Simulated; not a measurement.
Problem. All-electron atom: the protactinium ion Pa+ in [Rn] 5f2 7s2 (the NIST ground configuration). All-electron calculation, non-relativistic Kohn-Sham, PBEsol, spin-polarised, spherical densities, point nucleus; open shells are filled with parallel spins first (spin-orbit coupling, left out, can overturn this in heavy ions); relativity is left out, which matters for an element this heavy. Program: a radial shooting solver on a logarithmic mesh with Libxc functionals. Some entries of the table are withheld. Estimate them.

orbital  occ.  eigenvalue (eV)  <1/r> (bohr^-1)  <r^2> (bohr^2)
1s down     1        -98174.45            90.43       0.0003691
1s up       1        -98174.45            90.43       0.0003691
2s up       1        -16988.40            21.43        0.005673
2s down     1        -16988.39            21.43        0.005673
2p up       3        -16430.34            21.48        0.004166
2p down     3        -16430.33            21.48        0.004166
3s up       1        -4266.482            8.426         0.03426
3s down     1        -4266.245            8.426         0.03426
3p up       3        -3994.080            8.391         0.03127
3p down     3        -3993.862            8.391         0.03127
3d up       5        -3484.780            8.341         0.02369
3d down     5        -3484.621            8.341         0.02368
4s up       1        -1071.574            3.803          0.1549
4s down     1        -1071.471            3.803          0.1549
4p up       3        -946.5468            3.726          0.1557
4p down     3        -946.4377            3.726          0.1557
4d up       5        -713.5740            3.574          0.1553
4d down     5        -713.4454            3.574          0.1552
4f up       7        -391.4870            3.331          0.1482
4f down     7        -391.2909            3.331          0.1482
5s up       1        -238.6538            1.752          0.6640
5s down     1        -237.7370            1.755          0.6626
5p up       3        -190.8893            1.662          0.7281
5p down     3        -189.9024            1.665          0.7263
5d up       5        -107.8900            1.458          0.9230
5d down     5        -106.7580            1.461          0.9206
6s up       1              (1)           0.7561           3.244
6s down     1              (2)           0.7507           3.283
6p up       3         -29.5499           0.6718           4.082
6p down     3         -28.7887           0.6652           4.151
5f up       2         -16.7787           0.9757           2.189
5f down     0         -15.6121           0.9693           2.250
7s up       1          -8.7917           0.2986           19.23
7s down     1          -8.6847           0.2958           19.57

Solution. 
(1) 6s up eigenvalue (eV): -43.0282
(2) 6s down eigenvalue (eV): -42.0912

Time and hardware: the run behind this took 0.29 s (wall time) on one thread (processor not recorded).
